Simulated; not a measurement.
Abridged output of a molecular run:

```
Functional definition: HF
1689 factors; integrals over basis functions are off by at most 1.1e-3 eV
mean field evaluation 1: about -13479.3258 eV, gradient 5.4e1 eV
mean field evaluation 2: about -13479.5523 eV, gradient 5.4e1 eV
mean field evaluation 4: about -13485.5083 eV, gradient 4.0e0 eV
mean field evaluation 8: about -13485.5735 eV, gradient 2.6e-1 eV
mean field -13485.57370635 eV, -495.5856928581 hartree, gradient 2.5e-6 eV, S^2 0.000000; 0 other end points of the search recorded, 0 dependent functions left out
9 core orbitals not correlated: weight in the atoms' cores, before any rotation towards them, 1.000 or more for the frozen orbitals, at most 0.000 for the correlated occupied ones
reference -13485.57370635 eV, -495.5856928581 hartree; 16, 16 occupied and 267, 267 virtual orbitals, 1689 factors
second order -25.70603881 eV of doubles, -0.00000000 eV of singles
cycle   1  -26.25048159 eV  change   -5.4e-1 eV  update   9.3e-2
cycle   2  -26.82209207 eV  change   -5.7e-1 eV  update   2.6e-2
cycle   3  -26.92124037 eV  change   -9.9e-2 eV  update   1.2e-2
cycle   4  -26.91244966 eV  change    8.8e-3 eV  update   2.8e-3
cycle   5  -26.91294009 eV  change   -4.9e-4 eV  update   1.4e-3
cycle   6  -26.91327972 eV  change   -3.4e-4 eV  update   4.1e-4
cycle   7  -26.91305973 eV  change    2.2e-4 eV  update   1.6e-4
cycle   8  -26.91302537 eV  change    3.4e-5 eV  update   4.9e-5
cycle   9  -26.91302824 eV  change   -2.9e-6 eV  update   1.6e-5
perturbative correction -1.01262323 eV, -0.0372132174 hartree
Total energy: -13513.49935782 eV, -496.6119416211 hartree
```

Its atoms:

Cartesian coordinates in Å:
```
C -0.142 2.052 0.090
N -0.295 0.791 -0.598
Si -0.309 -0.764 0.110
N 0.923 -0.732 1.304
N -0.266 -1.820 -1.242
H 0.490 2.745 -0.476
H 0.340 1.878 1.054
H -1.099 2.554 0.285
H -0.747 0.868 -1.496
H -1.510 -1.213 0.874
H 0.882 -1.359 2.089
H 1.871 -0.474 1.083
H -0.610 -2.762 -1.152
H 0.472 -1.763 -1.926
```

Which basis set was used?
A. cc-pV(D+d)Z
B. def2-SVPD
C. def2-SVP
D. def2-TZVPP

D. It gives 292 functions.

Write the keys of the input that set method, charge and spin (a neutral closed shell needs none for the last two).


```yaml
correlation: {method: ccsd_t}
```

Wall-clock time of a run on this molecule (14 atoms): CCSD(T)/def2-TZVPP single point, 4.9 min. It ran on 4 threads of Arm Neoverse V1. The host was shared, so the time is rough. The program was a development build.
